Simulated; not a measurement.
Reactions of F2H4O2Si2 (`O[SiH2]O[SiH](F)F`).

Computed with an electronic-structure code on PBE0-D4/def2-TZVP structures; ΔE is electronic, products minus reactants. CCSD(T)/CBS adds triple-zeta CCSD(T) − MP2 to the extrapolated MP2 energy (def2 sets, frozen cores). This one scheme is used for every species. Double bonds are as drawn, so ΔE can hold a change between cis and trans. DFT in def2-TZVPP. B3LYP here is the variant with VWN-RPA as its local correlation; programs differ in this. For Br, Ge outer-core shells are correlated without core-valence functions, which leaves a few kJ/mol of doubt a bond. Scalar relativity is left out up to krypton. Each species was taken in one conformer, which may not be the lowest.

```json
{"reaction": "`O[SiH2]O[SiH](F)F` + `[SiH3][O][GeH3]` → `F[SiH](F)O[SiH3]` + `O[SiH2][O][GeH3]`", "CCSD(T)/CBS(def2) (kJ/mol)": "-3"}
{"reaction": "`O[SiH2]O[SiH](F)F` + `N=CS` → `N=C(S)[SiH2]O` + `O[SiH](F)F`", "CCSD(T)/CBS(def2) (kJ/mol)": "120"}
{"reaction": "`O[SiH2]O[SiH](F)F` + `[CH3][GeH]([OH])[F]` → `O[SiH2]O[SiH2]F` + `[CH3][Ge]([OH])([F])[F]`", "CCSD(T)/CBS(def2) (kJ/mol)": "83"}
{"reaction": "`O[SiH2]O[SiH](F)F` + `N[Si](O)(F)F` → `O[SiH2]N[Si](O)(F)F` + `O[SiH](F)F`", "CCSD(T)/CBS(def2) (kJ/mol)": "?"}
{"reaction": "`O[SiH2]O[SiH](F)F` + `C[SiH](O)O` → `C[SiH](O)O[SiH2]O` + `O[SiH](F)F`", "CCSD(T)/CBS(def2) (kJ/mol)": "-3"}
{"reaction": "`O[SiH2]O[SiH](F)F` + H₂ → `F[SiH](F)O[SiH3]` + H₂O", "CCSD(T)/CBS(def2) (kJ/mol)": "?"}
{"reaction": "`O[SiH2]O[SiH](F)F` + `C=C[SiH2][SiH2]S` → `C=C[SiH2][SiH](F)F` + `O[SiH2]O[SiH2]S`", "CCSD(T)/CBS(def2) (kJ/mol)": "?"}
{"reaction": "`O[SiH2]O[SiH](F)F` + `FC/C=C/Br` → `F[SiH2]O[SiH](F)F` + `OC/C=C/Br`", "CCSD(T)/CBS(def2) (kJ/mol)": "-43"}
{"reaction": "`O[SiH2]O[SiH](F)F` + acetic acid → `CC(=O)O[SiH](F)F` + `O[SiH2]O`", "CCSD(T)/CBS(def2) (kJ/mol)": "37"}
{"reaction": "`O[SiH2]O[SiH](F)F` + `O[SiH2]S` → `O[SiH2]O[SiH2]S` + `O[SiH](F)F`", "CCSD(T)/CBS(def2) (kJ/mol)": "-3"}
```

Q: Fill in the missing values. (An estimate is asked.)

A: Computed: `O[SiH2]O[SiH](F)F` + `N[Si](O)(F)F` → `O[SiH2]N[Si](O)(F)F` + `O[SiH](F)F`: +53.1 kJ/mol; `O[SiH2]O[SiH](F)F` + H₂ → `F[SiH](F)O[SiH3]` + H₂O: +89.7 kJ/mol; `O[SiH2]O[SiH](F)F` + `C=C[SiH2][SiH2]S` → `C=C[SiH2][SiH](F)F` + `O[SiH2]O[SiH2]S`: +38.5 kJ/mol.

Largest T1 diagnostic: 0.015, for `CC(=O)O`.

Wall times of runs on species here (2 to 14 atoms): PBE0-D4/def2-TZVPP single point (26 runs), 0.05 to 5.5 s each on 2 to 4 threads, plus one NVIDIA H100 GPU for 4 of the runs; PBE0-D4/def2-TZVP relaxation (26 runs), 0.15 s to 2.1 min each on 2 to 4 threads, plus one NVIDIA H100 GPU for 4 of the runs; CCSD(T)/def2-TZVPP single point (26 runs), 0.1 s to 6.1 min each on 2 to 4 threads, plus one NVIDIA H100 GPU for 4 of the runs; PBE0-D4/def2-TZVP vibrational analysis (19 runs), 0.15 s to 5.7 min each on 2 to 4 threads, plus one NVIDIA H100 GPU for one of the runs. They ran on various AMD EPYC, Arm Neoverse and Intel Xeon processors (where recorded). Some hosts and some GPUs were shared, so the times are rough. The program was a development build.
